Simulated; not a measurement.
CH₄ClNO₂W (`C[N]=[W](=[O])([OH])[Cl]`), 10 atoms. The species carries charge 0 and has multiplicity 1. Correlated methods include outer-core shells of W, which these sets cover unevenly. W: def2 effective core potential. All runs use 4 threads of an Intel Xeon 6975P-C on a shared host. Correlated methods freeze the cores.

Problem. Give the basis size and wall time and peak host memory of each of these runs. RHF-MP2/def2-QZVPP energy; RHF-CCSD(T)/def2-TZVPP energy; RKS PBE0-D4/def2-TZVP frequencies; RKS PBE0-D4/def2-TZVP relaxation (15 steps); RKS ωB97M-V/def2-SVP energy; RKS r2SCANh-D4/def2-TZVPP energy; RHF-CCSD(T)/def2-SVP energy; RKS ωB97X-V/def2-TZVPP energy; RKS ωB97M-V/def2-QZVPP energy; RKS B2PLYP (frozen core)/def2-TZVPP energy; RKS revPBE-D4/def2-TZVPP energy; direct RPA on PBE orbitals/def2-TZVPP energy. (Best estimate.)

Solution. Computed: Other jobs shared the machine, so times are rough.

| level | job | functions | wall time | peak host memory (GiB) |
| --- | --- | --- | --- | --- |
| RKS revPBE-D4/def2-TZVPP | energy | 278 | 1.9 s | 0.42 |
| RKS ωB97M-V/def2-SVP | energy | 126 | 3.2 s | 0.48 |
| RKS r2SCANh-D4/def2-TZVPP | energy | 278 | 4.2 s | 0.85 |
| RKS B2PLYP (frozen core)/def2-TZVPP | energy | 278 | 5.5 s | 0.84 |
| direct RPA on PBE orbitals/def2-TZVPP | energy | 278 | 7 s | 0.85 |
| RKS ωB97X-V/def2-TZVPP | energy | 278 | 8 s | 1 |
| RHF-CCSD(T)/def2-SVP | energy | 126 | 8 s | 0.96 |
| RKS ωB97M-V/def2-QZVPP | energy | 499 | 14 s | 2.5 |
| RHF-MP2/def2-QZVPP | energy | 499 | 20 s | 3.1 |
| RKS PBE0-D4/def2-TZVP | relaxation (15 steps) | 225 | 51 s | 0.73 |
| RKS PBE0-D4/def2-TZVP | frequencies | 225 | 2.2 min | 0.74 |
| RHF-CCSD(T)/def2-TZVPP | energy | 278 | 2.4 min | 10 |
